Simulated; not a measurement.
Reactions of `C[Si](N)(O)Br`.

Gas-phase electronic energies from the program, PBE0-D4/def2-TZVP geometries. CCSD(T)/CBS is the MP2 limit (def2-TZVPP, def2-QZVPP) plus CCSD(T) − MP2 in def2-TZVPP, frozen cores. This one scheme is used for every species. Functionals use def2-TZVPP. B3LYP here is the variant with VWN-RPA as its local correlation; programs differ in this. def2 core potentials past Kr. For Br, Se, Sn, W outer-core shells are correlated without core-valence functions, which leaves a few kJ/mol of doubt a bond. Scalar relativity is left out up to krypton. One conformer a species, not always the lowest.

```tsv
reaction	r2SCAN-D4 (eV)	B3LYP-D4 (eV)	CCSD(T)/CBS(def2) (eV)
`C[Si](N)(O)Br` → `N[Si]Br` + CH₃OH	3.68	3.39	3.58
`C[Si](N)(O)Br` + HCl → `N[Si](O)(Cl)Br` + CH₄	-1.00	-0.99	-0.97
`C[Si](N)(O)Br` → `OCN[SiH2]Br`	2.81	2.70	2.79
`C[Si](N)(O)Br` + `C[O][W](=[O])([F])=[S]` → `CO[Si](C)(O)Br` + `[NH2][W](=[O])([F])=[S]`	-0.11	-0.13	-0.18
`C[Si](N)(O)Br` → `C[Si]Br` + `NO`	6.33	6.03	6.25
`C[Si](N)(O)Br` → CH₃NH₂ + `O[Si]Br`	3.23	2.93	3.11
`C[Si](N)(O)Br` + `CC` → `CC[Si](N)(O)Br` + CH₄	0.05	0.03	0.03
`C[Si](N)(O)Br` + BH₃ → `B[Si](C)(N)O` + HBr	1.47	1.44	1.48
`C[Si](N)(O)Br` + `[NH2][AlH][OH]` → `C[SiH](N)Br` + `[NH2][Al]([OH])[OH]`	-0.18	-0.19	-0.21
`C[Si](N)(O)Br` + `[SeH][SnH3]` → `C[Se][SnH3]` + `N[SiH](O)Br`	0.72	0.66	0.66
```

Largest T1 diagnostic: 0.022, for `[NH2][W](=[O])([F])=[S]`.

Wall times of runs on species here: PBE0-D4/def2-TZVP vibrational analysis (21 runs), 1.5 s to 3.5 min each. They ran on 2 to 4 threads of various AMD EPYC, Arm Neoverse and Intel Xeon processors (where recorded), plus one NVIDIA H100 GPU for one of the runs. Some shared hosts and GPUs; development build.
